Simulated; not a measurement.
Reactions of `O[SiH2]C(O)=CCl`.

Gas-phase electronic energies from the program, PBE0-D4/def2-TZVP geometries. CCSD(T)/CBS is the MP2 limit (def2-TZVPP, def2-QZVPP) plus CCSD(T) − MP2 in def2-TZVPP, frozen cores. This one scheme is used for every species. Double bonds are as drawn, so ΔE can hold a change between cis and trans. Each species was taken in one conformer, which may not be the lowest.

(1) Order these by ΔE at CCSD(T)/CBS, lowest first. (An estimate is asked.)
A. `O[SiH2]/C(O)=C\Cl` + `OC=S` → `O[SiH2]OC=S` + `O/C=C\Cl`
B. `O[SiH2]/C(O)=C\Cl` → `O/C=C\Cl` + `O[SiH]`
C. `O[SiH2]/C(O)=C\Cl` + H₂S → `O[SiH2]S` + `O/C=C\Cl`
D. `O[SiH2]/C(O)=C\Cl` + H₂O → `OC(O)=CCl` + `O[SiH3]`
E. `O[SiH2]/C(O)=C\Cl` + `O[SiH]1C=C1` → `O[SiH2]O[SiH]1C=C1` + `O/C=C\Cl`
F. `O[SiH2]/C(O)=C\Cl` → `O=COC[SiH2]Cl`
G. `O[SiH2]/C(O)=C\Cl` + H₂ → `O/C=C\Cl` + `O[SiH3]`
H. `O[SiH2]/C(O)=C\Cl` + H₂ → `O[SiH2]/C=C/Cl` + H₂O

Largest T1 diagnostic: 0.018, for `OC=S`.

Answers

(1) E (-132.8 kJ/mol), A (-112.2 kJ/mol), H (-97.1 kJ/mol), C (-77.2 kJ/mol), F (-48.6 kJ/mol), G (-25.2 kJ/mol), D (+49.7 kJ/mol), B (+176.0 kJ/mol).

Wall-clock times of runs on species here (2 to 12 atoms): PBE0-D4/def2-TZVPP single point (15 runs), 0.05 to 4.7 s each; CCSD(T)/def2-TZVPP single point (15 runs), 0.1 s to 6 min each. They ran on 2 to 4 threads of various AMD EPYC, Arm Neoverse and Intel Xeon processors (where recorded). Some hosts were shared, and the program was a development build.
